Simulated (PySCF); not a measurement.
Computed with PySCF, delta-SCF UKS SCAN, pcX-2 on the ionised atom, pcseg-1 elsewhere, spin-free X2C. Geometries: GFN2-xTB; isolated species, one conformer each. Kα1 is taken as the energy difference of the 1s-hole and 2p3/2-hole states at the ground state's geometry. Spin–orbit coupling isn't in the SCF: each 2p doublet comes from a relaxed spin-free hole plus a matrix of the shell (mean-field spin–orbit coupling and the ground-state 2p splitting), with 2p3/2 averaged over its two sublevels.

```json
{"site": "silicon in `C[Si@@H]1OC[C@H]1F`", "Si 2p3/2 (eV)": "107.23"}
{"site": "silicon in `F[SiH2]OC1CC1`", "Si 2p3/2 (eV)": "108.20"}
{"site": "silicon in `F[Si](F)(F)S`", "Si 2p3/2 (eV)": "110.55"}
{"site": "silicon in `C(F)CC([SiH3])=O`", "Si 2p3/2 (eV)": "106.79"}
{"site": "silicon in `F/C=C/CO[SiH3]`", "Si 2p3/2 (eV)": "107.46"}
```

**Question.** What are the Si 1s binding energies, and the Kα1 emission energies that follow?

**Answer.** 
```json
{"site": "silicon in `C(F)CC([SiH3])=O`", "bonded to": "C and 3 H", "1s (eV)": "1846.45", "2p3/2 (eV)": "106.79", "Kα1 = 1s − 2p3/2 (eV)": "1739.66"}
{"site": "silicon in `C[Si@@H]1OC[C@H]1F`", "bonded to": "O, 2 C and H", "1s (eV)": "1847.08", "2p3/2 (eV)": "107.23", "Kα1 = 1s − 2p3/2 (eV)": "1739.85"}
{"site": "silicon in `F/C=C/CO[SiH3]`", "bonded to": "O and 3 H", "1s (eV)": "1847.30", "2p3/2 (eV)": "107.46", "Kα1 = 1s − 2p3/2 (eV)": "1739.84"}
{"site": "silicon in `F[SiH2]OC1CC1`", "bonded to": "F, O and 2 H", "1s (eV)": "1848.27", "2p3/2 (eV)": "108.20", "Kα1 = 1s − 2p3/2 (eV)": "1740.07"}
{"site": "silicon in `F[Si](F)(F)S`", "bonded to": "3 F and S", "1s (eV)": "1850.89", "2p3/2 (eV)": "110.55", "Kα1 = 1s − 2p3/2 (eV)": "1740.34"}
```

Ranges: 1s 4.44 eV, 2p3/2 3.76 eV, Kα1 0.68 eV. A straight-line fit of 1s on 2p3/2 has slope 1.17.

Cost: 5 timed runs behind this (inputs of 6 to 13 atoms) took 8.2 s to 3.3 min of wall time each (median 56 s), on one thread of various AMD EPYC, Arm Neoverse and Intel Xeon processors (where recorded). Some hosts were shared with other jobs.
